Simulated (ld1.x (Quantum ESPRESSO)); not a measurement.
## plutonium: TM pseudisation with Wu–Cohen, scalar-relativistic reference atom.

The input file (ld1.x (Quantum ESPRESSO) 7.5):

```
&input
   title='Pu', zed=94., rel=1, dft='WC', iswitch=3,
   config='[Rn] 5f6 6d0 7s2 7p0',
   nld=4, rlderiv=4.45, eminld=-6.0, emaxld=5.0, deld=0.02
 /
 &inputp
   pseudotype=2, tm=.true., lloc=0,
   nlcc=.true., new_core_ps=.true.,
   file_pseudopw='Pu.UPF', file_wfcaegen='ae.wfc', file_wfcncgen='nc.wfc', file_beta='beta', file_chi='chi'
 /
4
6P  2  1   6.00   0.00  2.20  2.20  0.0
6D  3  2   0.00   0.00  4.10  4.10  0.0
5F  4  3   6.00   0.00  1.15  1.15  0.0
6S  1  0   2.00   0.00  1.45  1.45  0.0
 &test
   configts(1)='5f6 6s2 6p6 6d0 7s2 7p0'
 /
```

Command:

```bash
ld1.x < Pu.in > Pu.out
```

The program printed (shortened: banner, matrices, multipoles, cross overlaps and the repeated all-electron block are left out):

```
Program LD1 v.7.5
     --------------------------- All-electron run ----------------------------

     Pu
     scalar relativistic calculation

     atomic number is 94.00
     dft =WC   lsd =0 sic =0 latt =0  beta=0.20 tr2=1.0E-14
     Exchange-correlation= WC
                           (   1   4  11   4   0   0   0)
     mesh =1293 r(mesh) = 100.15362 a.u. xmin = -7.00 dx = 0.01250
     1 Ry =  13.60569312 eV, c = 137.03599908

     n l     nl                  e(Ry)          e(Ha)          e(eV)
     1 0     1S 1( 2.00)     -8996.3105     -4498.1553   -122401.0400
     2 0     2S 1( 2.00)     -1695.8479      -847.9239    -23073.1856
     2 1     2P 1( 6.00)     -1396.8380      -698.4190    -19004.9496
     3 0     3S 1( 2.00)      -431.0388      -215.5194     -5864.5813
     3 1     3P 1( 6.00)      -348.5356      -174.2678     -4742.0690
     4 0     4S 1( 2.00)      -111.1179       -55.5589     -1511.8357
     4 1     4P 1( 6.00)       -84.2116       -42.1058     -1145.7573
     3 2     3D 1(10.00)      -279.6258      -139.8129     -3804.5025
     5 0     5S 1( 2.00)       -24.7987       -12.3993      -337.4033
     5 1     5P 1( 6.00)       -16.3895        -8.1947      -222.9898
     4 2     4D 1(10.00)       -58.0498       -29.0249      -789.8077
     6 0     6S 1( 2.00)        -3.6052        -1.8026       -49.0511
     5 2     5D 1(10.00)        -7.7869        -3.8935      -105.9467
     4 3     4F 1(14.00)       -30.6149       -15.3074      -416.5369
     6 1     6P 1( 6.00)        -1.6461        -0.8231       -22.3969
     5 3     5F 1( 6.00)        -0.1452        -0.0726        -1.9755
     6 2     6D 1( 0.00)        -0.0984        -0.0492        -1.3382
     7 0     7S 1( 2.00)        -0.2854        -0.1427        -3.8836
     7 1     7P 1( 0.00)        -0.0669        -0.0334        -0.9096

     final scf error:  4.2E-15 reached in  46 iterations

     Etot =  -59138.623675 Ry,  -29569.311837 Ha, -804621.965436 eV

     Ekin =   70320.487878 Ry,   35160.243939 Ha,  956758.978321 eV
     Encl = -150429.776729 Ry,  -75214.888364 Ha,-2046701.378733 eV
     Eh   =   21948.923978 Ry,   10974.461989 Ha,  298630.324030 eV
     Exc  =    -978.258802 Ry,    -489.129401 Ha,  -13309.889055 eV

     normalization and overlap integrals

     s(1S/1S) =  1.000000  <r> =   0.0132  <r2> =    0.0002  r(max) =   0.0078
     s(2S/2S) =  1.000000  <r> =   0.0554  <r2> =    0.0037  r(max) =   0.0465
     s(2P/2P) =  1.000000  <r> =   0.0520  <r2> =    0.0033  r(max) =   0.0400
     s(3S/3S) =  1.000000  <r> =   0.1431  <r2> =    0.0235  r(max) =   0.1329
     s(3P/3P) =  1.000000  <r> =   0.1479  <r2> =    0.0254  r(max) =   0.1362
     s(4S/4S) =  1.000000  <r> =   0.3091  <r2> =    0.1078  r(max) =   0.2957
     s(4P/4P) =  1.000000  <r> =   0.3341  <r2> =    0.1267  r(max) =   0.3148
     s(3D/3D) =  1.000000  <r> =   0.1347  <r2> =    0.0212  r(max) =   0.1115
     s(5S/5S) =  1.000000  <r> =   0.6388  <r2> =    0.4560  r(max) =   0.6106
     s(5P/5P) =  1.000000  <r> =   0.7208  <r2> =    0.5830  r(max) =   0.6748
     s(4D/4D) =  1.000000  <r> =   0.3462  <r2> =    0.1378  r(max) =   0.3188
     s(6S/6S) =  1.000000  <r> =   1.4156  <r2> =    2.2408  r(max) =   1.2927
     s(5D/5D) =  1.000000  <r> =   0.8433  <r2> =    0.8078  r(max) =   0.7647
     s(4F/4F) =  1.000000  <r> =   0.3405  <r2> =    0.1354  r(max) =   0.2744
     s(6P/6P) =  1.000000  <r> =   1.7785  <r2> =    3.5727  r(max) =   1.5593
     s(5F/5F) =  1.000000  <r> =   1.4428  <r2> =    2.7308  r(max) =   0.9942
     s(6D/6D) =  1.000000  <r> =   3.6409  <r2> =   16.4522  r(max) =   2.4762
     s(7S/7S) =  1.000000  <r> =   4.0884  <r2> =   18.9588  r(max) =   3.4702
     s(7P/7P) =  1.000000  <r> =   6.3825  <r2> =   47.2698  r(max) =   5.0491

     ------------------------ End of All-electron run ------------------------

     --------------------- Generating NC pseudopotential ---------------------

      Generating local pot.: lloc=0, matching radius rcloc =   1.4500

      Computing core charge for nlcc:

       r > 1.03 : true rho core
      Core charge pseudized with two Bessel functions
      Integrated core pseudo-charge :  31.26

      Wfc   6P  rcut= 2.185  Using Troullier-Martins method

      Wfc   6D  rcut= 4.082  Using Troullier-Martins method

      Wfc   5F  rcut= 1.141  Using Troullier-Martins method

     ------------------- End of pseudopotential generation -------------------

     Computing logarithmic derivative in   4.42812
     Computing logarithmic derivative in   4.42812
     Computing the partial wave expansion
       no projector for channel:   0
     R is outside the sphere for l=    1 j= 0.00
     R is outside the sphere for l=    2 j= 0.00
     R is outside the sphere for l=    3 j= 0.00

     ---------------------- Testing the pseudopotential ----------------------

     Pu
     scalar relativistic calculation

     atomic number is 94.00   valence charge is 16.00
     dft =WC   lsd =0 sic =0 latt =0  beta=0.20 tr2=1.0E-14
     mesh =1293 r(mesh) = 100.15362 xmin = -7.00 dx = 0.01250

     n l     nl             e AE (Ry)        e PS (Ry)    De AE-PS (Ry)
     4 3     5F   1( 6.00)       -0.14519       -0.14505       -0.00015
     1 0     6S   1( 2.00)       -3.60519       -3.60523        0.00004
     2 1     6P   1( 6.00)       -1.64614       -1.64615        0.00000
     3 2     6D   1( 0.00)       -0.09836       -0.09836        0.00000
     2 0     7S   1( 2.00)       -0.28544       -0.28938        0.00394
     3 1     7P   1( 0.00)       -0.06685       -0.06783        0.00097

     eps = 6.2E-15  iter = 16

     Etot =  -59138.623675 Ry,  -29569.311837 Ha, -804621.965436 eV
     Etotps =  -234.833347 Ry,    -117.416674 Ha,   -3195.070461 eV

     Ekin =      89.324471 Ry,      44.662235 Ha,    1215.321336 eV
     Encl =    -288.516958 Ry,    -144.258479 Ha,   -3925.473193 eV
     Ehrt =     128.310290 Ry,      64.155145 Ha,    1745.750429 eV
     Ecxc =    -114.345617 Ry,     -57.172808 Ha,   -1555.751369 eV
     (Ecc =     -91.076784 Ry,     -45.538392 Ha,   -1239.162778 eV)
     Epseu=     -49.605533 Ry,     -24.802767 Ha,    -674.917663 eV

     ---------------------- End of pseudopotential test ----------------------
```

ld1.x takes every shell without a wave as core, so the model core holds the 7s electrons as well and exchange and correlation see them twice. This cancels in the reference configuration, but the file is broken for other ones, and its errors say nothing about a proper core correction.

Generation and configuration tests took about 3 s on one core of a shared server CPU.

Transferability test of the new file with ld1.x, input:

```
&input
   title='Pu', zed=94., rel=1, dft='WC', iswitch=2,
   config='[Rn] 5f6 6d0 7s2 7p0'
 /
 &test
   file_pseudo='Pu.UPF', nconf=8,
   configts(1)='5f6 6s2 6p6 6d0 7s2 7p0',
   configts(2)='5f6 6s2 6p6 6d0 7s1 7p0',
   configts(3)='5f6 6s2 6p6 6d0 7s0 7p0',
   configts(4)='5f5 6s2 6p6 6d0 7s0 7p0',
   configts(5)='5f6 6s2 6p6 6d0.5 7s1.5 7p0',
   configts(6)='5f6 6s2 6p6 6d0 7s0 7p1',
   configts(7)='5f4 6s2 6p6 6d0 7s0 7p0',
   configts(8)='5f7 6s2 6p6 6d0 7s0 7p0'
 /
```

```bash
ld1.x < Pu.test.in > Pu.test.out
```

Pseudopotential blocks of its output, shortened (energy terms left out):

```
     ---------------------- Testing the pseudopotential ----------------------

     n l     nl             e AE (Ry)        e PS (Ry)    De AE-PS (Ry)
     4 3     5F   1( 6.00)       -0.14519       -0.14505       -0.00015
     1 0     6S   1( 2.00)       -3.60519       -3.60523        0.00004
     2 1     6P   1( 6.00)       -1.64614       -1.64615        0.00000
     3 2     6D   1( 0.00)       -0.09836       -0.09836        0.00000
     2 0     7S   1( 2.00)       -0.28544       -0.28938        0.00394
     3 1     7P   1( 0.00)       -0.06685       -0.06783        0.00097

     eps = 6.7E-15  iter = 17

     Etot =  -59138.623675 Ry,  -29569.311837 Ha, -804621.965436 eV
     Etotps =  -234.833349 Ry,    -117.416674 Ha,   -3195.070479 eV

     ---------------------- End of pseudopotential test ----------------------

          ---------------------- Testing the pseudopotential ----------------------

     n l     nl             e AE (Ry)        e PS (Ry)    De AE-PS (Ry)
     4 3     5F   1( 6.00)       -0.59735       -0.61136        0.01401  !
     1 0     6S   1( 2.00)       -4.06254       -4.07628        0.01374  !
     2 1     6P   1( 6.00)       -2.10451       -2.11682        0.01230  !
     3 2     6D   1( 0.00)       -0.50028       -0.52125        0.02097  !
     2 0     7S   1( 1.00)       -0.65265       -0.68755        0.03491  !
     3 1     7P   1( 0.00)       -0.36334       -0.39630        0.03296  !

     eps = 3.2E-16  iter = 15

     Etot =  -59138.157975 Ry,  -29569.078987 Ha, -804615.629265 eV
     Etotps =  -234.349288 Ry,    -117.174644 Ha,   -3188.484495 eV
     dEtot_ae =       0.465700 Ry
     dEtot_ps =       0.484061 Ry,   Delta E=      -0.018361 Ry

     ---------------------- End of pseudopotential test ----------------------

          ---------------------- Testing the pseudopotential ----------------------

     n l     nl             e AE (Ry)        e PS (Ry)    De AE-PS (Ry)
     4 3     5F   1( 6.00)       -1.11871       -1.14352        0.02481  !
     1 0     6S   1( 2.00)       -4.59139       -4.61456        0.02316  !
     2 1     6P   1( 6.00)       -2.62978       -2.65169        0.02191  !
     3 2     6D   1( 0.00)       -0.96275       -1.00124        0.03849  !
     2 0     7S   1( 0.00)       -1.06291       -0.49629       -0.56662  !
     3 1     7P   1( 0.00)       -0.70499       -0.77573        0.07075  !

     eps = 8.6E-15  iter = 11

     Etot =  -59137.305621 Ry,  -29568.652810 Ha, -804604.032397 eV
     Etotps =  -233.444826 Ry,    -116.722413 Ha,   -3176.178658 eV
     dEtot_ae =       1.318054 Ry
     dEtot_ps =       1.388523 Ry,   Delta E=      -0.070469 Ry

     ---------------------- End of pseudopotential test ----------------------

          ---------------------- Testing the pseudopotential ----------------------

     n l     nl             e AE (Ry)        e PS (Ry)    De AE-PS (Ry)
     4 3     5F   1( 5.00)       -2.08487       -2.10966        0.02479  !
     1 0     6S   1( 2.00)       -5.54544       -5.56280        0.01736  !
     2 1     6P   1( 6.00)       -3.51112       -3.52932        0.01820  !
     3 2     6D   1( 0.00)       -1.67108       -1.69865        0.02757  !
     2 0     7S   1( 0.00)       -1.65023       -1.71981        0.06958  !
     3 1     7P   1( 0.00)       -1.18943       -1.27881        0.08938  !

     eps = 2.9E-15  iter = 11

     Etot =  -59135.712196 Ry,  -29567.856098 Ha, -804582.352754 eV
     Etotps =  -231.830172 Ry,    -115.915086 Ha,   -3154.210174 eV
     dEtot_ae =       2.911478 Ry
     dEtot_ps =       3.003177 Ry,   Delta E=      -0.091699 Ry

     ---------------------- End of pseudopotential test ----------------------

          ---------------------- Testing the pseudopotential ----------------------

     n l     nl             e AE (Ry)        e PS (Ry)    De AE-PS (Ry)
     4 3     5F   1( 6.00)       -0.12528       -0.12798        0.00271
     1 0     6S   1( 2.00)       -3.58312       -3.58517        0.00205
     2 1     6P   1( 6.00)       -1.62579       -1.62715        0.00136
     3 2     6D   1( 0.50)       -0.08785       -0.08969        0.00184
     2 0     7S   1( 1.50)       -0.27710       -0.28370        0.00660  !
     3 1     7P   1( 0.00)       -0.06503       -0.06723        0.00220

     eps = 7.2E-15  iter = 28

     Etot =  -59138.529621 Ry,  -29569.264810 Ha, -804620.685763 eV
     Etotps =  -234.737055 Ry,    -117.368528 Ha,   -3193.760341 eV
     dEtot_ae =       0.094054 Ry
     dEtot_ps =       0.096293 Ry,   Delta E=      -0.002239 Ry

     ---------------------- End of pseudopotential test ----------------------

          ---------------------- Testing the pseudopotential ----------------------

     n l     nl             e AE (Ry)        e PS (Ry)    De AE-PS (Ry)
     4 3     5F   1( 6.00)       -0.70370       -0.70859        0.00489
     1 0     6S   1( 2.00)       -4.17381       -4.17717        0.00336
     2 1     6P   1( 6.00)       -2.21366       -2.21612        0.00245
     3 2     6D   1( 0.00)       -0.57839       -0.59524        0.01685  !
     2 0     7S   1( 0.00)       -0.71333       -0.74658        0.03325  !
     3 1     7P   1( 1.00)       -0.42713       -0.44419        0.01706  !

     eps = 3.8E-15  iter = 14

     Etot =  -59137.869109 Ry,  -29568.934555 Ha, -804611.699052 eV
     Etotps =  -234.052391 Ry,    -117.026196 Ha,   -3184.445011 eV
     dEtot_ae =       0.754565 Ry
     dEtot_ps =       0.780957 Ry,   Delta E=      -0.026392 Ry

     ---------------------- End of pseudopotential test ----------------------

          ---------------------- Testing the pseudopotential ----------------------

     n l     nl             e AE (Ry)        e PS (Ry)    De AE-PS (Ry)
     4 3     5F   1( 4.00)       -3.17027       -3.20048        0.03021  !
     1 0     6S   1( 2.00)       -6.59555       -6.60949        0.01394  !
     2 1     6P   1( 6.00)       -4.47583       -4.49260        0.01677  !
     3 2     6D   1( 0.00)       -2.46573       -2.47812        0.01239  !
     2 0     7S   1( 0.00)       -2.30195       -2.37652        0.07457  !
     3 1     7P   1( 0.00)       -1.74434       -1.84682        0.10248  !

     eps = 1.2E-15  iter =  9

     Etot =  -59133.089894 Ry,  -29566.544947 Ha, -804546.674515 eV
     Etotps =  -229.184216 Ry,    -114.592108 Ha,   -3118.210109 eV
     dEtot_ae =       5.533781 Ry
     dEtot_ps =       5.649133 Ry,   Delta E=      -0.115352 Ry

     ---------------------- End of pseudopotential test ----------------------

          ---------------------- Testing the pseudopotential ----------------------

     n l     nl             e AE (Ry)        e PS (Ry)    De AE-PS (Ry)
     4 3     5F   1( 7.00)       -0.33119       -0.36116        0.02997  !
     1 0     6S   1( 2.00)       -3.79446       -3.82599        0.03154  !
     2 1     6P   1( 6.00)       -1.88214       -1.90976        0.02762  !
     3 2     6D   1( 0.00)       -0.37977       -0.42124        0.04147  !
     2 0     7S   1( 0.00)       -0.56204       -0.20664       -0.35540  !
     3 1     7P   1( 0.00)       -0.31263       -0.35615        0.04352  !

     eps = 2.9E-15  iter = 15

     Etot =  -59138.012756 Ry,  -29569.006378 Ha, -804613.653462 eV
     Etotps =  -234.177089 Ry,    -117.088545 Ha,   -3186.141615 eV
     dEtot_ae =       0.610919 Ry
     dEtot_ps =       0.656259 Ry,   Delta E=      -0.045341 Ry

     ---------------------- End of pseudopotential test ----------------------
```
